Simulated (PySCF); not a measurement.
norbornadiene (C$_{7}$H$_{8}$), singlet, geometry from GFN2-xTB. Base run: PySCF with DF-CAMB3LYP/def2-SV(P).

Input for PySCF:
```python
from pyscf import gto, scf, dft

mol = gto.Mole()
mol.atom = '''
    C     1.26683248   -0.42587208    0.62680556
    C     0.89168852    0.82650885    0.83719261
    C    -0.27704302    1.10829002   -0.09587700
    C    -1.40792330    0.21291814    0.38927447
    C    -1.03277934   -1.03946279    0.17888741
    C     0.35271100   -0.99408137   -0.44905367
    C     0.18130047    0.27364395   -1.30565395
    H     2.03257531   -0.99489330    1.11860469
    H     1.27385789    1.53800964    1.54410621
    H    -0.52455777    2.15356942   -0.25703564
    H    -2.30550390    0.58295143    0.84691851
    H    -1.54678647   -1.94995151    0.42141699
    H     0.69056719   -1.90300486   -0.93849820
    H    -0.58178580    0.17473263   -2.07752916
    H     1.11291274    0.62691820   -1.74743596
'''
mol.basis = 'def2-sv(p)'
mol.verbose = 4
mol.symmetry = True
mol.build()

mf = dft.RKS(mol)
mf.xc = 'camb3lyp'
mf = mf.density_fit(auxbasis='def2-universal-jkfit')
mf.kernel()
mf.analyze()
```

Each row names what was changed in the base input (with any setting that the change needs).

```json
[
 {"change": "base", "ΔE vs base (mEh)": "0.000", "point group used": "C2v", "SCF cycles": "9"},
 {"change": "symmetry_subgroup = C2", "ΔE vs base (mEh)": "0.000", "point group used": "C2", "SCF cycles": "9"},
 {"change": "irrep_nelec = A1:18 A2:6 B1:14 B2:12", "ΔE vs base (mEh)": "441.3", "point group used": "C2v", "SCF cycles": "11"},
 {"change": "irrep_nelec = A1:20 A2:4 B1:12 B2:14", "ΔE vs base (mEh)": "917.8", "point group used": "C2v", "SCF cycles": "13"},
 {"change": "symmetry = off", "ΔE vs base (mEh)": "0.000", "point group used": "C1", "SCF cycles": "9"},
 {"change": "symmetry_subgroup = Cs", "ΔE vs base (mEh)": "0.000", "point group used": "Cs", "SCF cycles": "9"},
 {"change": "irrep_nelec = A1:20 A2:8 B1:12 B2:10", "ΔE vs base (mEh)": "496.2", "point group used": "C2v", "SCF cycles": "10"},
 {"change": "irrep_nelec = A1:20 A2:6 B1:14 B2:10", "ΔE vs base (mEh)": "358.1", "point group used": "C2v", "SCF cycles": "11"}
]
```
